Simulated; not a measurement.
Reactions of `[SiH3]CC(Cl)Cl`.

Computed with an electronic-structure code on PBE0-D4/def2-TZVP structures; ΔE is electronic, products minus reactants. CCSD(T)/CBS adds triple-zeta CCSD(T) − MP2 to the extrapolated MP2 energy (def2 sets, frozen cores). This one scheme is used for every species. DFT in def2-TZVPP. For Se outer-core shells are correlated without core-valence functions, which leaves a few kJ/mol of doubt a bond. Scalar relativity is left out up to krypton. Each species was taken in one conformer, which may not be the lowest.

```csv
reaction,MP2/CBS(def2) (kcal/mol),ωB97X-V (kcal/mol)
`[SiH3]CC(Cl)Cl` + `O=C(O)[SeH]` → `O=C([SeH])O[SiH3]` + `CC(Cl)Cl`,-21.8,-21.2
`[SiH3]CC(Cl)Cl` + `NCF` → `FCNC[SiH3]` + `ClCCl`,14.2,11.4
`[SiH3]CC(Cl)Cl` + `C=NCO` → `C=NCO[SiH3]` + `CC(Cl)Cl`,-24.0,-24.0
`[SiH3]CC(Cl)Cl` + `OCS` → `OCSC[SiH3]` + `ClCCl`,0.6,0.2
`[SiH3]CC(Cl)Cl` + `[NH2][Al]([OH])[F]` → `[NH2][Al]([F])[O][SiH3]` + `CC(Cl)Cl`,-29.1,-29.4
`[SiH3]CC(Cl)Cl` + `OC[SiH2]S` → `[SiH3]OC[SiH2]S` + `CC(Cl)Cl`,-23.6,-23.3
`[SiH3]CC(Cl)Cl` + `O[Si]1(Cl)CO1` → `[SiH3]O[Si]1(Cl)CO1` + `CC(Cl)Cl`,-27.0,-26.7
`[SiH3]CC(Cl)Cl` + `CC1N[SiH2]1` → `CC1[SiH2]N1[SiH3]` + `CC(Cl)Cl`,-19.4,-18.4
```

(1) Give the CCSD(T)/CBS values in the same order. (An estimate is asked.)

Largest T1 diagnostic: 0.014, for `O=C([SeH])O[SiH3]`.

Answers

(1) The program gave: -21.7, 12.7, -23.7, 0.5, -29.2, -23.3, -27.0, -18.6 kcal/mol.

Wall times of runs on species here (5 to 14 atoms): PBE0-D4/def2-TZVPP single point (19 runs), 1.1 to 6 s each; CCSD(T)/def2-TZVPP single point (19 runs), 3.8 s to 11 min each. They ran on 2 to 4 threads of various Arm Neoverse and Intel Xeon processors (where recorded). Some hosts were shared with other jobs. The program was a development build.
